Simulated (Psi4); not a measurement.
The aim was a calculation of H$_{3}$O$_{4}$P, charge -1, doublet, geometry from GFN2-xTB (a state made from the parent by changing its charge; the spin is typed, not shown lowest) (a gas-phase anion, which may not be bound at this level) with Psi4 with PBE/6-31G*.

The Psi4 input:
```
memory 2 GB

molecule mol {
-1 2
O 
P  1 1.794299
O  2 1.493171 1 102.005765
O  2 1.948993 3 101.016678 1 -171.428378
O  2 1.647371 3 111.978023 1 95.969588
H  1 0.953805 2 100.730800 3 -9.059514
H  4 0.953398 2 1.775503 3 40.817132
H  5 0.955028 2 102.087845 3 96.014984
}

set {
  basis 6-31g*
  reference uks
}

energy('pbe')
print_variables()
```

The log (banner, timings and long lists left out):

```
   => Loading Basis Set <=

    Name: 6-31G*
    Role: ORBITAL
    Keyword: BASIS

         ---------------------------------------------------------
                                   SCF
               by Justin Turney, Rob Parrish, Andy Simmonett
                          and Daniel G. A. Smith
                              UKS Reference
         ---------------------------------------------------------

  ==> Geometry <==

    Molecular point group: c1
    Full point group: C1

    Geometry (in Angstrom), charge = -1, multiplicity = 2:

       Center              X                  Y                   Z               Mass
    ------------   -----------------  -----------------  -----------------  -----------------
         O            0.214429012397     0.006412067518    -1.844408266894    15.994914619570
         P            0.214429012397     0.006412067518    -0.050109266894    30.973761998420
         O            0.214429012397    -1.454098319525     0.260485395941    15.994914619570
         O            0.499564607595     0.764202131193     1.722748771923    15.994914619570
         O           -1.304939281235     0.642504587775    -0.022952212193    15.994914619570
         H            0.361989107905    -0.919023253187    -2.022001801211     1.007825032230
         H            0.379879939375     0.372504930113     0.861809384240     1.007825032230
         H           -1.356382007978     0.999829427964     0.861214675467     1.007825032230

  Running in c1 symmetry.

  Rotational constants: A =      0.20337  B =      0.12110  C =      0.09842 [cm^-1]
  Rotational constants: A =   6096.88149  B =   3630.35880  C =   2950.58460 [MHz]
  Nuclear repulsion =  268.743030934410058

  Charge       = -1
  Multiplicity = 2
  Electrons    = 51
  Nalpha       = 26
  Nbeta        = 25

  ==> Algorithm <==

  SCF Algorithm Type is DF.
  DIIS enabled.
  MOM disabled.
  Fractional occupation disabled.
  Guess Type is SAD.
  Energy threshold   = 1.00e-06
  Density threshold  = 1.00e-06
  Integral threshold = 1.00e-12

  ==> Primary Basis <==

  Basis Set: 6-31G*
    Blend: 6-31G*
    Number of shells: 38
    Number of basis functions: 85
    Number of Cartesian functions: 85
    Spherical Harmonics?: false
    Max angular momentum: 2

  ==> DFT Potential <==

   => LibXC <=

    Version 7.1.2
    S. Lehtola, C. Steigemann, M. J. T. Oliveira, and M. A. L. Marques,  SoftwareX 7, 1–5 (2018) (10.1016/j.softx.2017.11.002)

   => Composite Functional: PBE <=

[...]
      Ntotal   =   50.9999977792 ; deviation = -2.221e-06

   @Spin Contamination Metric:   2.934395813E-03
   @S^2 Expected:                7.500000000E-01
   @S^2 Observed:                7.529343958E-01
   @S   Expected:                5.000000000E-01
   @S   Observed:                5.000000000E-01

    Orbital Energies [Eh]
    ---------------------

    Alpha Occupied:

[...]
    Alpha Virtual:

[...]
    Beta Occupied:

[...]
      25A     -0.001323

    Beta Virtual:

[...]
    Final Occupation by Irrep:
              A
    DOCC [    25 ]
    SOCC [     1 ]
    NA   [    26 ]
    NB   [    25 ]

  @DF-UKS Final Energy:  -643.27827210491364

   => Energetics <=

    Nuclear Repulsion Energy =            268.7430309344100579
    One-Electron Energy =               -1433.6281628990473109
    Two-Electron Energy =                 580.3660979760036298
    DFT Exchange-Correlation Energy =     -58.7592381162799242
    Empirical Dispersion Energy =           0.0000000000000000
    VV10 Nonlocal Energy =                  0.0000000000000000
    Total Energy =                       -643.2782721049136399

  UHF NO Occupations:
  HONO-2 :   24  A 1.9997874
  HONO-1 :   25  A 1.9989614
  HONO-0 :   26  A 1.0000000
  LUNO+0 :   27  A 0.0010386
  LUNO+1 :   28  A 0.0002126
  LUNO+2 :   29  A 0.0000822
  LUNO+3 :   30  A 0.0000446

Computation Completed

Properties will be evaluated at   0.000000,   0.000000,   0.000000 [a0]

Properties computed using the SCF density matrix

 Multipole Moments:

 ------------------------------------------------------------------------------------
     Multipole            Electronic (a.u.)      Nuclear  (a.u.)        Total (a.u.)
 ------------------------------------------------------------------------------------

 L = 1.  Multiply by 2.5417464519 to convert [e a0] to [Debye]
 Dipole X            :          0.4753783           -0.7751864           -0.2998081
 Dipole Y            :         -0.3350095            0.4188689            0.0838594
 Dipole Z            :         -0.3052580           -0.2336216           -0.5388796
 Magnitude           :                                                    0.6223412

 ------------------------------------------------------------------------------------

  Variable Map:
  ----------------------------------------------------------------------------
[...]
  Array Variable Map:
  ----------------------------------------------------------------------------
[...]
[...]
```

Task: Find the mistake and give the fix.

Result: The angle in row 7 of the Z-matrix is in radians. The run ends without an error, but with the wrong result: -643.27827 Eh against -643.59939 Eh for the correct input (201.5 kcal/mol). Signs: nuclear repulsion 268.74 Eh in place of 262.04 Eh. Mend: give it in degrees.
```diff
 H  1 0.953805 2 100.730800 3 -9.059514
-H  4 0.953398 2 1.775503 3 40.817132
+H  4 0.953398 2 101.728819 3 40.817132
 H  5 0.955028 2 102.087845 3 96.014984
```
